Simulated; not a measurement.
## Molecular dynamics of Si16H8S

Input:

```yaml
crystal:
  lattice:
    - [7.67918, 0.0, 0.0]
    - [3.83959, 6.650365, 0.0]
    - [0.0, 0.0, 20.868765]
  atoms:
    - { symbol: H, position: [0.1666667, 0.1666667, 0.0479185] }
    - { symbol: H, position: [0.6666667, 0.1666667, 0.0479185] }
    - { symbol: H, position: [0.1666667, 0.6666667, 0.0479185] }
    - { symbol: H, position: [0.6666667, 0.6666667, 0.0479185] }
    - { symbol: Si, position: [0.1666667, 0.1666667, 0.1197963] }
    - { symbol: Si, position: [0.6666667, 0.1666667, 0.1197963] }
    - { symbol: Si, position: [0.1666667, 0.6666667, 0.1197963] }
    - { symbol: Si, position: [0.6666667, 0.6666667, 0.1197963] }
    - { symbol: Si, position: [-0.1666667, 0.3333333, 0.1573525] }
    - { symbol: Si, position: [0.3333333, 0.3333333, 0.1573525] }
    - { symbol: Si, position: [-0.1666667, 0.8333333, 0.1573525] }
    - { symbol: Si, position: [0.3333333, 0.8333333, 0.1573525] }
    - { symbol: Si, position: [-0.1666667, 0.3333333, 0.2700213] }
    - { symbol: Si, position: [0.3333333, 0.3333333, 0.2700213] }
    - { symbol: Si, position: [-0.1666667, 0.8333333, 0.2700213] }
    - { symbol: Si, position: [0.3333333, 0.8333333, 0.2700213] }
    - { symbol: Si, position: [0.0, 0.0, 0.3075776] }
    - { symbol: Si, position: [0.5, 0.0, 0.3075776] }
    - { symbol: Si, position: [0.0, 0.5, 0.3075776] }
    - { symbol: Si, position: [0.5, 0.5, 0.3075776] }
    - { symbol: H, position: [0.0, 0.5, 0.3770594] }
    - { symbol: H, position: [0.5, 0.5, 0.3770594] }
    - { symbol: S, position: [0.0039312, 0.4819021, 0.5518692] }
    - { symbol: H, position: [0.2024786, 0.3714191, 0.5614529] }
    - { symbol: H, position: [0.0019945, 0.6551743, 0.5614529] }
basis:
  ecutwfc: 420.0
kpoints:
  mp_grid: { grid: [2, 2, 1] }
hamiltonian:
  xc: lda
  pseudopotentials: { kind: paw, paw: { folder: soft_1 } }
scf:
  occupations: { method: fermi_dirac, width: 0.05 }
  lower_state_search: "off"
md:
  timestep: 0.75
  n_steps: 190
  ensemble: nve
  initial_velocities: zero
  seed: 134240
  initial_site_velocities:
    - { site: 22, velocity: [0.0, 0.0, -0.007525] }
    - { site: 23, velocity: [0.0, 0.0, -0.007525] }
    - { site: 24, velocity: [0.0, 0.0, -0.007525] }
  constraints: [{ sites: [0, 1, 2, 3, 4, 5, 6, 7] }]
```

Command:

```bash
$ dft run input.yaml --threads 1 --pin off --max-ram 3072MiB --backend cpu --events-out ev --progress --plain --runs-dir out
```

It starts from an unrelaxed structure (largest force component 1.29 eV/Å).

Output, in part (step lines):

```
md step     0: t =     0.00 fs  T =    45.5 K  F+E_penalty+E_count = -10727.41573764 eV  E_kin = 0.099993 eV  conserved = -10727.31574447 eV  (16 SCF iters)
md step     1: t =     0.75 fs  T =    48.3 K  F+E_penalty+E_count = -10727.42199641 eV  E_kin = 0.106085 eV  conserved = -10727.31591107 eV  (5 SCF iters)
md step     2: t =     1.50 fs  T =    55.2 K  F+E_penalty+E_count = -10727.43769945 eV  E_kin = 0.121378 eV  conserved = -10727.31632175 eV  (8 SCF iters)
md step     3: t =     2.25 fs  T =    63.6 K  F+E_penalty+E_count = -10727.45647068 eV  E_kin = 0.139703 eV  conserved = -10727.31676801 eV  (9 SCF iters)
md step     4: t =     3.00 fs  T =    70.2 K  F+E_penalty+E_count = -10727.47127475 eV  E_kin = 0.154222 eV  conserved = -10727.31705276 eV  (9 SCF iters)
md step     5: t =     3.75 fs  T =    73.0 K  F+E_penalty+E_count = -10727.47745693 eV  E_kin = 0.160370 eV  conserved = -10727.31708645 eV  (4 SCF iters)
md step     6: t =     4.50 fs  T =    71.6 K  F+E_penalty+E_count = -10727.47420663 eV  E_kin = 0.157307 eV  conserved = -10727.31689941 eV  (3 SCF iters)
md step     7: t =     5.25 fs  T =    67.2 K  F+E_penalty+E_count = -10727.46418894 eV  E_kin = 0.147595 eV  conserved = -10727.31659415 eV  (3 SCF iters)
[... lines left out ...]
md step   190: t =   142.50 fs  T =   101.1 K  F+E_penalty+E_count = -10727.53871996 eV  E_kin = 0.222224 eV  conserved = -10727.31649610 eV  (9 SCF iters)
```

The steps, from the saved trajectory:

| time (fs) | T (K) | potential energy less start (eV) | conserved less start (meV/atom) |
| --- | --- | --- | --- |
| 0.0 | 46 | 0.000 | 0.00 |
| 4.5 | 72 | -0.058 | -0.05 |
| 9.0 | 63 | -0.038 | -0.02 |
| 13.5 | 85 | -0.087 | -0.04 |
| 18.0 | 92 | -0.104 | -0.03 |
| 22.5 | 95 | -0.110 | -0.02 |
| 27.0 | 111 | -0.145 | -0.04 |
| 31.5 | 95 | -0.108 | 0.00 |
| 36.0 | 120 | -0.165 | -0.05 |
| 40.5 | 102 | -0.125 | -0.01 |
| 45.0 | 125 | -0.175 | -0.05 |
| 49.5 | 122 | -0.168 | -0.02 |
| 54.0 | 133 | -0.193 | -0.03 |
| 58.5 | 142 | -0.213 | -0.03 |
| 63.0 | 136 | -0.199 | -0.01 |
| 67.5 | 156 | -0.244 | -0.05 |
| 72.0 | 133 | -0.193 | -0.01 |
| 76.5 | 152 | -0.235 | -0.05 |
| 81.0 | 135 | -0.197 | -0.02 |
| 85.5 | 144 | -0.218 | -0.04 |
| 90.0 | 138 | -0.203 | -0.03 |
| 94.5 | 131 | -0.188 | -0.02 |
| 99.0 | 137 | -0.203 | -0.05 |
| 103.5 | 112 | -0.147 | -0.01 |
| 108.0 | 124 | -0.173 | -0.04 |
| 112.5 | 103 | -0.126 | -0.01 |
| 117.0 | 116 | -0.156 | -0.04 |
| 121.5 | 106 | -0.132 | -0.02 |
| 126.0 | 112 | -0.148 | -0.03 |
| 130.5 | 116 | -0.156 | -0.04 |
| 135.0 | 104 | -0.128 | -0.02 |
| 139.5 | 112 | -0.146 | -0.04 |

The run went to its last step. The conserved energy stayed within 0.055 meV per atom of its start (net change -0.03 meV per atom), so the integration is sound. A run of 0.14 ps of so small a system gives no equilibrium averages. Limits of this set-up: coarse k mesh, slab without dipole correction, no dispersion correction for a molecule that may bind weakly, PAW files made for another functional.

Mean squared displacements from the first frame to the last: H 0.77 Å², Si 0.05 Å², S 1.38 Å².

Last frame:

```xyz
25
Lattice="7.6792 0.0000 0.0000 3.8396 6.6504 0.0000 0.0000 0.0000 20.8688" Properties=species:S:1:pos:R:3
H 1.920 1.108 1.000
H 5.759 1.108 1.000
H 3.840 4.434 1.000
H 7.679 4.434 1.000
Si 1.920 1.108 2.500
Si 5.759 1.108 2.500
Si 3.840 4.434 2.500
Si 7.679 4.434 2.500
Si -0.001 2.215 3.198
Si 3.841 2.216 3.196
Si 1.920 5.548 3.202
Si 5.759 5.546 3.195
Si 0.003 2.207 5.480
Si 3.837 2.205 5.476
Si 1.917 5.477 5.504
Si 5.762 5.480 5.495
Si 0.000 -0.036 5.844
Si 3.840 -0.034 5.864
Si 1.921 3.275 6.265
Si 5.758 3.276 6.256
H 1.906 3.278 7.743
H 5.755 3.290 7.707
S 1.882 3.206 10.341
H 2.956 2.475 9.960
H 2.482 4.367 9.988
```

Time of the run: 24 min on 1 thread of Arm Neoverse V2, on a shared host, peak memory 1.1 GiB.
